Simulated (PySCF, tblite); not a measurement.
C₂H₉ClO₂Si₃.
Cartesian coordinates in Å at the GFN2-xTB level; atoms count from 1:
```xyz
17
C2H9ClO2Si3 angstrom
Si     2.880    0.009    0.070
O      1.424   -0.407   -0.485
C      0.173   -0.309    0.153
C     -0.863   -1.148   -0.611
Si    -2.584   -0.438   -0.212
O     -2.121    1.096    0.180
Si    -0.540    1.473    0.293
Cl    -0.216    2.288    2.082
H      3.674   -0.346   -1.096
H      3.231   -0.758    1.271
H      2.938    1.435    0.413
H      0.273   -0.724    1.169
H     -0.740   -2.208   -0.388
H     -0.652   -1.031   -1.677
H     -3.468   -0.291   -1.358
H     -3.201   -0.997    0.986
H     -0.214    2.368   -0.802
```

Method used: PBE0/pcSseg-1 in PySCF (dipole) on a GFN2-xTB geometry, gas phase.

Masses are those of the commonest isotopes; rigid-rotor values at the optimised geometry. The values belong to one conformer with, in the numbering `[SiH3:1][O:2][C@@H:3]1[CH2:4][SiH2:5][O:6][Si@H:7]1[Cl:8]`, Si1–O2–C3–C4 -166°, O2–C3–C4–Si5 -156°, C3–C4–Si5–O6 25°, C4–Si5–O6–Si7 -7°, Si5–O6–Si7–Cl8 -126°.

**Question.** Give the principal moments of inertia and the rotational constants in MHz.

**Answer.** Ia = 400.61, Ib = 628.09, Ic = 960.95 u·Å²; 505379 MHz·u·Å²/I gives A = 1262, B = 804.6, C = 525.9 MHz.

**Question.** Classify the top.

**Answer.** An asymmetric top. Ray's parameter κ = (2B − A − C)/(A − C) = -0.242; −1 is the prolate and +1 the oblate limit.

**Question.** What does the inertial defect say?

**Answer.** Not planar: Δ = Ic − Ia − Ib = -67.74 u·Å². For a rigid frame Δ = −2 Σ m c², so Σ m c² = 33.87 u·Å² lies off the ab plane: 13.47 from hydrogen and 20.40 from heavier atoms. The atom farthest from that plane is 2.01 Å away.

**Question.** Give the other two planar moments, Paa and Pbb, and the rms extents of the mass along the axes.

**Answer.** Paa = Σ m a² = (Ib + Ic − Ia)/2 = 594.22 and Pbb = Σ m b² = (Ia + Ic − Ib)/2 = 366.74 u·Å². With the mass M = 183.96 u, the rms extents √(P/M) along a, b and c are 1.80, 1.41, 0.43 Å.

**Question.** Which lines would a microwave search look for?

**Answer.** The dipole components are |μa| = 0.17 D, |μb| = 1.63 D, |μc| = 0.46 D. Intensities carry the squares of the components, which stand as 0.01 : 1.00 : 0.08 (a : b : c). Some lines, for components of 0.1 D or more:

```csv
type,branch,"J(Ka,Kc)",MHz,lower level (cm⁻¹)
b,Q,"1(1,0) ← 1(0,1)",736,0.044
c,Q,"3(2,2) ← 3(1,2)",1025,0.312
b,Q,"3(2,1) ← 3(1,2)",1441,0.312
b,R,"1(1,1) ← 0(0,0)",1787,0.000
b,Q,"2(2,1) ← 2(1,2)",2207,0.139
b,Q,"3(3,0) ← 3(2,1)",2638,0.360
b,Q,"3(3,1) ← 3(2,2)",3033,0.346
b,R,"2(2,1) ← 1(1,0)",4311,0.069
a,R,"3(2,1) ← 2(2,0)",4314,0.216
a,R,"3(1,2) ← 2(1,1)",4337,0.167
```

**Question.** Estimate the classical rotational partition function at 10 K, 50 K and 500 K.

**Answer.** Point group C1, symmetry number σ = 1; q = (√π/σ)·√((kT/h)³/(ABC)), k/h = 20836.6 MHz/K: 7300 at 10 K, 81600 at 50 K, 2580000 at 500 K.

Its GFN2-xTB frequencies are all real (lowest 39 cm⁻¹). Zero-point vibration and centrifugal distortion are left out. A rigid rotor knows nothing of internal rotation, which can split or shift real lines. Quadrupole hyperfine structure (35Cl) is left out.

Wall-clock with 17 atoms in the input: PBE0/pcSseg-1 NMR shielding in PySCF, 55 s, on one thread of Arm Neoverse V1. Time covers all that its run computed. The hosts were shared with other jobs, which can slow a run.
